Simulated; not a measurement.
Reactions of BrF2In (`[F][In]([F])[Br]`).

Gas-phase electronic energies from the program, PBE0-D4/def2-TZVP geometries. CBS: MP2 limit from def2 TZ/QZ plus the TZ coupled-cluster correction, frozen cores. This one scheme is used for every species. DFT in def2-TZVPP. def2 core potentials past Kr. For Br, In, Se outer-core shells are correlated without core-valence functions, which leaves a few kJ/mol of doubt a bond. Scalar relativity is left out up to krypton. Each species was taken in one conformer, which may not be the lowest. Close contacts that the SMILES don't draw, and that count in the energies: F···Al 2.03 Å in `[F][Al]([F])[O]CC(F)(F)F`; F···In 2.52 Å in `[F][In]([F])[O]CC(F)(F)F`.

```json
{"reaction": "`[F][In]([F])[Br]` + `[OH][In]([SH])[Br]` → `[F][In]([Br])[Br]` + `[OH][In]([F])[SH]`", "HF/CBS(def2) (kcal/mol)": "-0.9", "ωB97M-V (kcal/mol)": "-1.3", "CCSD/CBS(def2) (kcal/mol)": "-1.4"}
{"reaction": "`[F][In]([F])[Br]` + `[F][Al]([F])[O]CC(F)(F)F` → `[F][In]([F])[O]CC(F)(F)F` + `[F][Al]([F])[Br]`", "HF/CBS(def2) (kcal/mol)": "24.1", "ωB97M-V (kcal/mol)": "22.0", "CCSD/CBS(def2) (kcal/mol)": "20.4"}
{"reaction": "`[F][In]([F])[Br]` + H₂Se → `[F][In]([F])[SeH]` + HBr", "HF/CBS(def2) (kcal/mol)": "5.7", "ωB97M-V (kcal/mol)": "2.4", "CCSD/CBS(def2) (kcal/mol)": "2.3"}
{"reaction": "`[F][In]([F])[Br]` + H–F → `[F][In]([F])[F]` + HBr", "HF/CBS(def2) (kcal/mol)": "21.7", "ωB97M-V (kcal/mol)": "20.6", "CCSD/CBS(def2) (kcal/mol)": "22.3"}
```

Problem. Give the CCSD(T)/CBS values in the same order. (An estimate is asked.)

Solution. Computed: -1.3, 19.8, 1.9, 22.0 kcal/mol.

Largest T1 diagnostic: 0.018, for `[F][In]([F])[F]`.

Wall-clock times of runs on species here (2 to 11 atoms): PBE0-D4/def2-TZVPP single point (12 runs), 0.15 to 13 s each on 2 to 4 threads, plus one NVIDIA H100 GPU for 2 of the runs; PBE0-D4/def2-TZVP vibrational analysis (9 runs), 1.2 s to 2 min each on 2 to 4 threads, plus one NVIDIA H100 GPU for one of the runs. They ran on AMD EPYC 7R13 or Arm Neoverse V1 (where recorded). Some hosts and some GPUs were shared, so the times are rough. The program was a development build.
